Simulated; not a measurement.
C+, configuration [He] 2s2 3d1 (not the ground configuration). Calculated with a radial shooting solver on a logarithmic mesh with Libxc functionals: scalar-relativistic Kohn-Sham, BLYP, spin-unpolarised, spherical densities, point nucleus.

X-ray form factor f0, the Fourier transform of the density (f0(0) = 5):

sin(theta)/lambda (1/angstrom)  f0 (electrons)
0.05                                     4.532
0.1                                      3.823
0.15                                     3.346
0.2                                      2.970
0.25                                     2.629
0.3                                      2.333
0.4                                      1.911
0.5                                      1.671
0.6                                      1.530
0.8                                      1.327
1                                        1.126
1.25                                     0.880
1.5                                      0.670
2                                        0.382

The calculation behind this took 0.06 s on one thread of Intel Xeon Platinum 8259CL. The host was shared with other jobs, which can slow a run.
